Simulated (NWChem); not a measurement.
System: AlH3SCl2; SMILES of its parts S.[AlH]([Cl])[Cl]

NWChem input:

```
start job
memory heap 200 mb stack 900 mb global 1100 mb
geometry units angstroms noautosym nocenter noautoz
  Al     0.298806     0.229862     0.684940
  H      0.113905     0.132207     2.243637
  Cl    -0.291026     2.007519    -0.337859
  Cl     1.905806    -0.861047    -0.208466
  S     -1.686836    -1.214438    -0.064698
  H     -1.438029    -1.188395    -1.391218
  H     -1.145972    -2.440379     0.102782
end
basis spherical
  * library def2-svpd
end
dft
  xc b3lyp
  iterations 150
end
property
  response 1 0.0773
end
task dft property
```

Excerpt of the output:

```
             Northwest Computational Chemistry Package (NWChem) 7.3.0
             --------------------------------------------------------

                             Geometry "geometry" -> ""
                             -------------------------

 Output coordinates in angstroms (scale by  1.889725989 to convert to a.u.)

  No.       Tag          Charge          X              Y              Z
 ---- ---------------- ---------- -------------- -------------- --------------
    1 Al                  13.0000     0.29880600     0.22986200     0.68494000
    2 H                    1.0000     0.11390500     0.13220700     2.24363700
    3 Cl                  17.0000    -0.29102600     2.00751900    -0.33785900
    4 Cl                  17.0000     1.90580600    -0.86104700    -0.20846600
    5 S                   16.0000    -1.68683600    -1.21443800    -0.06469800
    6 H                    1.0000    -1.43802900    -1.18839500    -1.39121800
    7 H                    1.0000    -1.14597200    -2.44037900     0.10278200

 Effective nuclear repulsion energy (a.u.)     315.2025466770

                              NWChem Property Module
                              ----------------------

                                 NWChem DFT Module
                                 -----------------

 Summary of "ao basis" -> "ao basis" (spherical)
 ------------------------------------------------------------------------------
       Tag                 Description            Shells   Functions and Types
 ---------------- ------------------------------  ------  ---------------------
 Al                        def2-svpd                10       24   5s3p2d
 H                         def2-svpd                 4        8   2s2p
 Cl                        def2-svpd                11       27   5s4p2d
 S                         def2-svpd                11       27   5s4p2d

            General Information
            -------------------
          SCF calculation type: DFT
          Wavefunction type:  closed shell.
          No. of atoms     :     7
          No. of electrons :    66
           Alpha electrons :    33
            Beta electrons :    33
          Charge           :     0
          Spin multiplicity:     1
          Use of symmetry is: off; symmetry adaption is: off
          Maximum number of iterations: 150
          AO basis - number of functions:   129
                     number of shells:    55
          Convergence on energy requested:  1.00D-06
          Convergence on density requested:  1.00D-05
          Convergence on gradient requested:  5.00D-04

              XC Information
              --------------
                         B3LYP Method XC Potential
                     Hartree-Fock (Exact) Exchange  0.200
                        Slater Exchange Functional  0.800 local
                    Becke 1988 Exchange Functional  0.720 non-local
              Lee-Yang-Parr Correlation Functional  0.810
                  VWN I RPA Correlation Functional  0.190 local

             Grid Information
             ----------------
          Grid used for XC integration:  medium
          Radial quadrature: Mura-Knowles
          Angular quadrature: Lebedev.
          Tag              B.-S. Rad. Rad. Pts. Rad. Cut. Ang. Pts.
          ---              ---------- --------- --------- ---------
          Al                  1.25       88          12.0       590
          H                   0.35       45          14.0       434
          Cl                  1.00       88          13.0       590
          S                   1.00       88          13.0       590
          Grid pruning is: on
          Number of quadrature shells:   487
          Spatial weights used:  Erf1

      Superposition of Atomic Density Guess
      -------------------------------------

 Sum of atomic energies:       -1559.30038081

      Non-variational initial energy
      ------------------------------

 Total energy =   -1560.070902
 1-e energy   =   -2785.150164
 2-e energy   =     909.876715
 HOMO         =      -0.348588
 LUMO         =       0.029623

   convergence    iter        energy       DeltaE   RMS-Dens  Diis-err
 ---------------- ----- ----------------- --------- --------- ---------
 d= 0,ls=0.0,diis     1  -1562.5118205881 -1.88D+03  1.06D-02  5.30D-01
 d= 0,ls=0.0,diis     2  -1562.5333085389 -2.15D-02  5.49D-03  2.60D-01
 d= 0,ls=0.0,diis     3  -1562.5690995684 -3.58D-02  1.55D-03  3.78D-02
 d= 0,ls=0.0,diis     4  -1562.5747002860 -5.60D-03  2.34D-04  8.84D-04
 d= 0,ls=0.0,diis     5  -1562.5748556562 -1.55D-04  5.17D-05  1.74D-05
  Resetting Diis
 d= 0,ls=0.0,diis     6  -1562.5748585586 -2.90D-06  1.31D-05  1.99D-06
 d= 0,ls=0.0,diis     7  -1562.5748588553 -2.97D-07  3.88D-06  5.05D-08

         Total DFT energy =    -1562.574858855296
      One electron energy =    -2787.604858284295
           Coulomb energy =     1011.844831138804
    Exchange-Corr. energy =     -102.017378386808
 Nuclear repulsion energy =      315.202546677003

 Numeric. integr. density =       66.000012022364

                       DFT Final Molecular Orbital Analysis
                       ------------------------------------

[...]

 DFT Linear Response polarizability / au
 Frequency  =       0.0773000 / au
 Wavelength =     589.4353558 / nm
              X              Y              Z
 -----------------------------------------------
 X      83.9346226      1.3451676      1.3018278
 Y       1.3451461     85.3063039      0.2994087
 Z       1.3018951      0.2994309     73.1349634
 -----------------------------------------------
 Eigenvalues =      83.1983189     86.1988975     72.9786736
 Isotropic   =      80.7919633
 Anisotropic =      12.0045604
 -----------------------------------------------

 Magnetic Dipole Response Matrix (nonzero elements):
```

Level: B3LYP/def2-SVPD. Coordinates come from a B3LYP/6-31G* (spherical d) optimisation.
